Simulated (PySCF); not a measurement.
Spin–spin couplings to the heavy atom in `InChI=1S/C3H5Ge.Al.2H/c1-3-4-2;;;/h4H2,2H3;;;`

Cartesian coordinates in Å; atom numbers follow the order of the lines, from 1:
```xyz
12

C    -2.355    0.730    0.212
Ge   -1.251   -0.645   -0.613
C     0.563   -0.410   -0.062
C     1.724   -0.246    0.308
Al    3.533   -0.012    0.882
H    -3.403    0.613   -0.100
H    -2.005    1.728   -0.088
H    -2.299    0.653    1.307
H    -1.298   -0.554   -2.148
H    -1.690   -2.052   -0.171
H     4.710   -0.311   -0.136
H     3.810    0.477    2.364
```

Method: indirect couplings at PBE0/pcJ-1 (dyall-v2z on Ge, pcJ-1 with s functions decontracted on Al), gas phase, Gaussian nuclear model, structure from PBE0-D3(BJ)/def2-SVP; PySCF 2.14.0.

Non-relativistic values:
```tsv
coupling	atoms	J (Hz)
1J(73Ge,13C)	Ge2 – C1	-19.4
1J(73Ge,13C)	Ge2 – C3	-27.4
1J(73Ge,1H)	Ge2 – H9/H10	-91.9
2J(73Ge,13C)	Ge2 – C4	-3.8
2J(73Ge,1H)	Ge2 – H6/H7/H8	3.1
3J(73Ge,27Al)	Ge2 – Al5	-1.2
```

**Question.** What do two-component X2C with spin–orbit coupling give?

**Answer.** 
```json
{"coupling": "1J(73Ge,13C)", "atoms": "Ge2 – C1", "with spin–orbit (Hz)": "-20.4"}
{"coupling": "1J(73Ge,13C)", "atoms": "Ge2 – C3", "with spin–orbit (Hz)": "-27.5"}
{"coupling": "1J(73Ge,1H)", "atoms": "Ge2 – H9/H10", "with spin–orbit (Hz)": "-102.0"}
{"coupling": "2J(73Ge,13C)", "atoms": "Ge2 – C4", "with spin–orbit (Hz)": "-3.7"}
{"coupling": "2J(73Ge,1H)", "atoms": "Ge2 – H6/H7/H8", "with spin–orbit (Hz)": "3.2"}
{"coupling": "3J(73Ge,27Al)", "atoms": "Ge2 – Al5", "with spin–orbit (Hz)": "-1.2"}
```

The largest listed coupling, 1J(73Ge,1H), ends at 1.11 times its non-relativistic value. Couplings to Al carry a basis uncertainty of about 7 % in this double-zeta set. Equivalent partners are averaged, as under fast rotation. In the static structure 2J(73Ge,1H) spreads over 1.8, 3.9, 3.9 Hz.

Of two timed runs behind this (inputs of 12 atoms), the shorter took 2 min of wall time and the longer 2.9 min, on one thread of Arm Neoverse V1. The hosts were shared, so the times are rough.
